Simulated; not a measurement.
All-electron atom: Cf IV in [Rn] 5f9. Calculated with a radial shooting solver on a logarithmic mesh with Libxc functionals: Dirac Kohn-Sham, Slater X-alpha with alpha = 0.667, spin-unpolarised, spherical densities, finite nucleus; open shells fill j = l - 1/2 first; Fermi nuclear charge, rms radius 5.84 fm (estimated from 0.836 A^(1/3) + 0.57 fm).

Normalised radial functions P(r) = r R(r) (large component), r in bohr:

```
   r/bohr * 5d3/2, o 5f5/2, + 5f7/2 (the largest magnitude, 1.28, reaches the edge; | marks zero, & curves that meet)
 0.001071                             &
 0.001662                             &
 0.002581                             &
 0.004008                             &
 0.006223                             &
 0.009662                             &
    0.015                             &*
   0.0233                             &  *
  0.03617                             &     *
  0.05616                             |&        *
   0.0872                             |   &      *
   0.1354                             |*      &
   0.2102               *             |          &
   0.3264                    *        |    &
   0.5069                  o+         |                  *
    0.787        &                    |                          *
    1.232           &                 |          *
    1.913                    &        | *
     2.97                          &  *
    4.611                             &
```

5d3/2: eigenvalue -161.05 eV, 2 radial nodes at r = 0.140, 0.379 bohr, <r> = 0.757 bohr, 90 % of the charge inside 1.10 bohr. 5f5/2: eigenvalue -31.879 eV, 1 radial node at r = 0.382 bohr, <r> = 1.12 bohr, 90 % of the charge inside 1.78 bohr. 5f7/2: eigenvalue -30.152 eV, 1 radial node at r = 0.388 bohr, <r> = 1.15 bohr, 90 % of the charge inside 1.84 bohr.

Run time: the run behind this needed 0.25 s of wall time on one thread (processor not recorded).
